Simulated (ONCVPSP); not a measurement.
# gallium ONCV: all-electron and pseudo phase curves

ONCVPSP 4.0.1 input, shortened (lines: element, Z, core and valence counts, functional; n l f; lmax; l rc ep ncon nbas qcut; lloc lpopt rc5 dvloc0; l nproj debl; icmod fcfact rcfact), LDA (Perdew-Zunger), scalar-relativistic:

```
  Ga 31.00    5    3        3      upf
    1    0    2.00
    2    0    2.00
    2    1    6.00
    3    0    2.00
    3    1    6.00
    3    2   10.00
    4    0    2.00
    4    1    1.00
    2
    0    1.65    0.00    3    8    4.50
    1    2.85    0.00    4    7    2.40
    2    1.25    0.00    4    8   11.20
    4    3    1.05    6.00
    0    2    1.60
    1    2    3.90
    2    2    3.30
    3    3.50    1.10
```

The phase is arctan(r·R′/R) of the radial function R(r), unwrapped; energies in Ha, scanned from -2 to 5 Ha. A pole is an energy at which the radial function vanishes at the test radius. The pseudo phase is shifted by a multiple of π to meet the all-electron one at the reference energy, and phase errors are pseudo minus all-electron; the curves can meet again beyond the range given. Levels narrower than the energy grid can be missing from the lists of poles.

| channel | radius (bohr) | reference energy (Ha) | poles, all-electron | poles, pseudo | unbroken range about the reference energy with phases within 0.05 rad | phase error 1 Ha above the reference energy (rad) |
| --- | --- | --- | --- | --- | --- | --- |
| s | 1.68 | -0.34 | 2.97 | 2.90, 4.59 | below 3.7 | -0.000 |
| p | 2.89 | -0.10 | 0.48, 3.38 | 0.47, 3.38 | below 1.2 | -0.013 |
| d | 1.27 | -0.71 | -0.02 | -0.02 | the whole range | +0.000 |

Note: no bound ghost flagged; GHOST(+) flagged for s at 118.6 eV.

Phases in the d channel:

```json
{"E (Ha)": "-1.98", "all-electron": "0.670", "pseudo": "0.671"}
{"E (Ha)": "-1.62", "all-electron": "0.298", "pseudo": "0.299"}
{"E (Ha)": "-1.26", "all-electron": "-0.361", "pseudo": "-0.360"}
{"E (Ha)": "-0.90", "all-electron": "-0.983", "pseudo": "-0.983"}
{"E (Ha)": "-0.54", "all-electron": "-1.323", "pseudo": "-1.323"}
{"E (Ha)": "-0.18", "all-electron": "-1.511", "pseudo": "-1.511"}
{"E (Ha)": "0.18", "all-electron": "-1.634", "pseudo": "-1.634"}
{"E (Ha)": "0.54", "all-electron": "-1.728", "pseudo": "-1.728"}
{"E (Ha)": "0.90", "all-electron": "-1.812", "pseudo": "-1.812"}
{"E (Ha)": "1.26", "all-electron": "-1.896", "pseudo": "-1.896"}
{"E (Ha)": "1.62", "all-electron": "-1.988", "pseudo": "-1.988"}
{"E (Ha)": "1.98", "all-electron": "-2.100", "pseudo": "-2.100"}
{"E (Ha)": "2.34", "all-electron": "-2.247", "pseudo": "-2.247"}
{"E (Ha)": "2.70", "all-electron": "-2.449", "pseudo": "-2.449"}
{"E (Ha)": "3.06", "all-electron": "-2.732", "pseudo": "-2.732"}
{"E (Ha)": "3.42", "all-electron": "-3.096", "pseudo": "-3.094"}
{"E (Ha)": "3.78", "all-electron": "-3.474", "pseudo": "-3.471"}
{"E (Ha)": "4.14", "all-electron": "-3.783", "pseudo": "-3.779"}
{"E (Ha)": "4.50", "all-electron": "-4.005", "pseudo": "-4.000"}
{"E (Ha)": "4.86", "all-electron": "-4.159", "pseudo": "-4.154"}
```

Cost: the ONCVPSP run behind this took 4 s of wall time on one thread (processor not recorded).
